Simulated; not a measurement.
All-electron atom: Lu in [Xe] 4f14 5d1 6s2 (the NIST ground configuration).

All-electron calculation, scalar-relativistic Kohn-Sham, PBE, spin-polarised, spherical densities, finite nucleus; open shells are filled with parallel spins first (spin-orbit coupling, left out, can overturn this in heavy ions); Fermi nuclear charge, rms radius 5.37 fm. Program: a radial shooting solver on a logarithmic mesh with Libxc functionals.

Energy parts (hartree):
part                       energy
total                 -14561.4752
kinetic                15906.3385
electron-nucleus      -35879.5726
Hartree                 5711.8802
exchange-correlation    -300.1212

Orbitals (lengths in bohr, moments of r in powers of bohr; <r^-3> diverges for s and p1/2; r(90%) holds 90 % of the orbital's charge):
| orbital | occ. | eigenvalue (hartree) | <r^4> | <r^-3> | r(90%) |
|---|---|---|---|---|---|
| 1s up | 1 | -2323.493 | 7.073e-07 | - | 0.0351 |
| 1s down | 1 | -2323.493 | 7.073e-07 | - | 0.0351 |
| 2s up | 1 | -395.5341 | 0.0001081 | - | 0.127 |
| 2s down | 1 | -395.5334 | 0.0001081 | - | 0.127 |
| 2p up | 3 | -348.0299 | 0.00008345 | 16860 | 0.119 |
| 2p down | 3 | -348.0294 | 0.00008345 | 16860 | 0.119 |
| 3s up | 1 | -89.63624 | 0.004024 | - | 0.312 |
| 3s down | 1 | -89.63637 | 0.004024 | - | 0.312 |
| 3p up | 3 | -75.37479 | 0.004285 | 3698 | 0.318 |
| 3p down | 3 | -75.37489 | 0.004285 | 3698 | 0.318 |
| 3d up | 5 | -58.23679 | 0.003332 | 483.5 | 0.299 |
| 3d down | 5 | -58.23656 | 0.003333 | 483.5 | 0.299 |
| 4s up | 1 | -17.84170 | 0.09681 | - | 0.687 |
| 4s down | 1 | -17.84161 | 0.09681 | - | 0.687 |
| 4p up | 3 | -13.16103 | 0.1290 | 843.0 | 0.739 |
| 4p down | 3 | -13.16099 | 0.1290 | 842.9 | 0.739 |
| 4d up | 5 | -7.05094 | 0.1979 | 93.09 | 0.823 |
| 4d down | 5 | -7.05077 | 0.1978 | 93.09 | 0.823 |
| 4f up | 7 | -0.35281 | 1.595 | 13.86 | 1.25 |
| 4f down | 7 | -0.35052 | 1.534 | 13.90 | 1.24 |
| 5s up | 1 | -2.24526 | 3.596 | - | 1.69 |
| 5s down | 1 | -2.23636 | 3.565 | - | 1.69 |
| 5p up | 3 | -1.16810 | 7.892 | 105.4 | 2.06 |
| 5p down | 3 | -1.15482 | 7.796 | 106.3 | 2.05 |
| 5d up | 1 | -0.07168 | 280.2 | 3.059 | 4.90 |
| 5d down | 0 | -0.05381 | 352.0 | 2.975 | 5.16 |
| 6s up | 1 | -0.17798 | 359.1 | - | 5.37 |
| 6s down | 1 | -0.16165 | 390.2 | - | 5.49 |

The highest occupied level is 5d up at -1.951 eV. Summed over all electrons, <r^2> = 73.98 bohr^2, which gives a Langevin (diamagnetic) susceptibility term of -58.6 x 10^-6 cm^3/mol. Spin moment in Bohr magnetons: 1. The density falls to 0.001 e/bohr^3 at r = 5.06 bohr. The spin density at the nucleus is -0.695 e/bohr^3 (1s 0.007, 2s -0.120, 3s 0.082, 4s 0.109, 5s -2.832, 6s 2.059).

Cost: the run behind this took 0.35 s (wall time) on one thread (processor not recorded).
